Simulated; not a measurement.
The hassium ion Hs+, 107 electrons, occupied as [Rn] 5f14 6d5 7s2.

Method: non-relativistic Kohn-Sham, r2SCAN, spin-polarised, spherical densities, point nucleus; open shells are filled with parallel spins first (spin-orbit coupling, left out, can overturn this in heavy ions); meta-GGA in the generalised Kohn-Sham scheme; relativity is left out, which matters for an element this heavy; computed with a radial shooting solver on a logarithmic mesh with Libxc functionals.

Energy parts (hartree):
total: -37559.3813
kinetic: 37553.0370
electron-nucleus: -89033.9859
Hartree: 14488.3996
exchange-correlation: -566.8320

Orbitals (lengths in bohr, moments of r in powers of bohr):
orbital  occ.  eigenvalue (hartree)   <1/r>      <r>
1s down     1             -5155.198   107.4  0.01399
1s up       1             -5155.197   107.4  0.01399
2s up       1             -925.5182   25.66  0.05819
2s down     1             -925.5070   25.66  0.05819
2p up       3             -899.9426   25.70  0.04899
2p down     3             -899.9346   25.70  0.04899
3s up       1             -246.8347   10.26   0.1431
3s down     1             -246.8326   10.26   0.1431
3p up       3             -233.9041   10.22   0.1352
3p down     3             -233.9020   10.22   0.1352
3d up       5             -209.7590   10.19   0.1164
3d down     5             -209.7534   10.19   0.1164
4s up       1             -68.49056   4.807   0.2965
4s down     1             -68.48803   4.807   0.2965
4p up       3             -62.16148   4.734   0.2938
4p down     3             -62.15779   4.734   0.2938
4d up       5             -50.29191   4.601   0.2855
4d down     5             -50.28561   4.601   0.2855
4f up       7             -33.64566   4.412   0.2646
4f down     7             -33.63912   4.412   0.2646
5s up       1             -16.44838   2.333   0.5870
5s down     1             -16.43607   2.332   0.5872
5p up       3             -13.72218   2.249   0.6029
5p down     3             -13.71039   2.247   0.6031
5d up       5              -8.80234   2.067   0.6425
5d down     5              -8.79011   2.066   0.6423
6s up       1              -2.83506   1.014    1.276
6s down     1              -2.72359   1.031    1.259
5f up       7              -2.65282   1.697   0.7639
5f down     7              -2.63034   1.703   0.7593
6p up       3              -1.99447  0.9196    1.397
6p down     3              -1.86363  0.9369    1.377
6d up       5              -0.71744  0.6940    1.834
6d down     0              -0.56586  0.6866    1.886
7s up       1              -0.44705  0.3985    3.143
7s down     1              -0.40118  0.3565    3.423

The highest occupied level is 7s down at -10.917 eV. The configuration is held as typed, so some empty levels lie below it. The electron density at the nucleus is 9.14e+05 e/bohr^3. Virial ratio -V/T = 2.00017. The density falls to 0.001 e/bohr^3 at r = 4.69 bohr.

The run behind this took 0.53 s of wall time on one thread (processor not recorded).
